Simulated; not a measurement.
Task: Species: Cn. Configuration: [Rn] 5f14 6d10 7s2 (a chosen configuration; the ground configuration is not known). Method: scalar-relativistic Kohn-Sham, PBE, spin-polarised, spherical densities, finite nucleus; Fermi nuclear charge, rms radius 6.07 fm (estimated from 0.836 A^(1/3) + 0.57 fm); computed with a radial shooting solver on a logarithmic mesh with Libxc functionals. Some entries of the table are withheld. Estimate them.

| orbital | occ. | eigenvalue (Ry) | <r> (bohr) | r(max) (bohr) |
|---|---|---|---|---|
| 1s | 2 | -14122.53 | 0.009809 | 0.005271 |
| 2s | 2 | -2874.470 | (1) | 0.03430 |
| 2p | 6 | -2159.954 | 0.04156 | 0.03185 |
| 3s | 2 | -769.8527 | 0.1076 | 0.09934 |
| 3p | 6 | -579.2367 | (2) | 0.1079 |
| 3d | 10 | -463.3747 | 0.1083 | 0.08951 |
| 4s | 2 | -219.3846 | 0.2295 | 0.2203 |
| 4p | 6 | -157.7128 | 0.2577 | 0.2467 |
| 4d | 10 | (3) | 0.2662 | 0.2495 |
| 4f | 14 | -72.70762 | 0.2527 | 0.2103 |
| 5s | 2 | -56.50893 | 0.4531 | 0.4391 |
| 5p | 6 | -36.00810 | 0.5246 | 0.5034 |
| 5d | 10 | -19.98146 | 0.5921 | 0.5537 |
| 6s | 2 | -9.96693 | 0.9272 | 0.8714 |
| 5f | 14 | -5.33225 | 0.7094 | 0.6125 |
| 6p | 6 | -4.49374 | 1.166 | 1.061 |
| 7s | 2 | -0.68101 | 2.460 | 2.070 |
| 6d | 10 | -0.59459 | 1.752 | 1.391 |

Result: 
(1) 2s <r> (bohr): 0.04119
(2) 3p <r> (bohr): 0.1173
(3) 4d eigenvalue (Ry): -113.6335

Time and hardware: the calculation behind this took 0.37 s (wall time) on one thread (processor not recorded).
